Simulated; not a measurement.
Basis sets compared for In(AsMe3)H3 (C3H12AsIn). The state is a singlet with charge 0. Geometry PBE-D4/def2-SVP. The program on 4 threads of Arm Neoverse V1 on a shared host; times are rough, and most runs start from earlier orbitals.

```xyz
17

In   -1.556   -0.238    2.344
As   -0.004    0.004    0.015
C     0.845   -1.636   -0.651
C    -0.927    0.633   -1.600
C     1.531    1.226    0.072
H     1.423   -1.435   -1.574
H     0.059   -2.388   -0.858
H     1.517   -2.036    0.131
H    -1.758   -0.060   -1.832
H    -1.350    1.637   -1.403
H    -0.230    0.682   -2.459
H     1.171    2.245    0.313
H     2.221    0.899    0.873
H     2.063    1.238   -0.899
H    -0.239   -0.646    3.428
H    -2.588   -1.527    1.751
H    -2.177    1.402    2.350
```

In the def2 sets In takes a core potential; there is no spin–orbit coupling.

Binding counts from free atoms (In doublet, As quartet, C triplet, H doublet) in the same basis, without a counterpoise term.

| level | functions | energy (Eh) | HOMO (eV) | LUMO (eV) | binding per atom (eV) | wall time |
| --- | --- | --- | --- | --- | --- | --- |
| PBE-D4/def2-SVP | 160 | -2546.6427 | -6.03 | -0.47 | 3.36 | 2.2 s |
| PBE-D4/def2-TZVP | 263 | -2547.0653 | -6.12 | -0.63 | 3.35 | 4 s |
| BLYP-D4/def2-TZVP | 263 | -2547.5125 | -6.04 | -0.56 | 3.30 | 4.8 s |
| PBE0-D4/def2-SVP | 160 | -2546.7426 | -7.19 | 0.27 | 3.33 | 3.5 s |
| PBE0-D4/def2-TZVP (with forces) | 263 | -2547.1588 | -7.26 | 0.09 | 3.32 | 11 s |

(1) Estimate the rows for PBE-D4/def2-TZVPD, BLYP-D4/def2-TZVPD, PBE0-D4/def2-TZVPD.

Results:

(1) 
| level | functions | energy (Eh) | HOMO (eV) | LUMO (eV) | binding per atom (eV) | wall time |
| --- | --- | --- | --- | --- | --- | --- |
| PBE-D4/def2-TZVPD | 329 | -2547.0663 | -6.13 | -0.85 | 3.35 | 6.5 s |
| BLYP-D4/def2-TZVPD | 329 | -2547.5136 | -6.05 | -0.82 | 3.31 | 7.5 s |
| PBE0-D4/def2-TZVPD | 329 | -2547.1596 | -7.26 | -0.23 | 3.33 | 12 s |
